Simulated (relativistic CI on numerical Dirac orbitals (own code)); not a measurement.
# Bk81+: q coefficients and field-shift factors

Calculated at this level of theory: Dirac-Coulomb-Breit CI, orbitals from a KLI potential per configuration, derivatives by finite differences, unscaled Slater integrals, QED left out (own radial code, finite nucleus).

Configuration list (outside the closed core [Ne]): 3s²3p⁴, 3s²3p³3d, 3s3p⁵, 3s²3p²3d², 3p⁶, 3s3p⁴3d, 3p⁴3d², 3s3p³3d². Levels of other configurations are missing.

With x = (α/α₀)² − 1 an excitation energy changes as ω = ω₀ + qx; K = 2q/ω₀ is the relative enhancement. Terms are leading LS components, so labels can repeat. The field-shift factor is F = δν/δ⟨r²⟩ for the transition from the lowest level.

Lowest level 3s²3p⁴ ³P2.

```
        Level  ω₀ (cm⁻¹)   q (cm⁻¹)  F (GHz/fm²)
   3s²3p⁴ ¹S0     230353      22580         18.4
3s²3p³3d ³D°2    2731106     268900          181
3s²3p³3d ³F°3    2835090     264400          193
3s²3p³3d ³P°0    2838355     293000          177
3s²3p³3d ³D°1    2838618     282600          153
3s²3p³3d ³F°4    5021759  2.603e+06          420
3s²3p³3d ³D°2    5129071  2.641e+06          330
3s²3p³3d ³D°3    5330491  2.639e+06          388
3s²3p³3d ³D°1    5468059   2.66e+06          392
3s²3p²3d² ³F2    5563184     561700          331
3s²3p²3d² ³P0    5868598     602400          336
3s²3p²3d² ³F3    7923981  2.923e+06          526
3s²3p²3d² ³P2    8051664  2.925e+06          529
3s²3p²3d² ¹G4    8095477  2.899e+06          537
3s²3p²3d² ³P1    8121776  2.951e+06          528
3s²3p²3d² ³F4   10382381  5.277e+06          723
3s²3p²3d² ³P2   10500818  5.299e+06          728
3s²3p²3d² ³P0   10800633  5.316e+06          720
   3s²3p⁴ ³P1   10844381  1.603e+07       -10500
   3s²3p⁴ ¹D2   10943331  1.601e+07       -10500
   3s3p⁵ ³P°2   13251974  1.682e+07       -63900
3s²3p³3d ⁵D°1   13365839  1.642e+07       -25500
3s²3p³3d ³F°2   13450684  1.628e+07       -12200
```

At this charge energies of transitions that change n are usually good to better than 1 %, and those within a shell (Δn = 0) to a few per cent.

Which transition from the lowest level has the largest |K|?

3s²3p⁴ ³P1 at 10844381 cm⁻¹, K = 2.96.
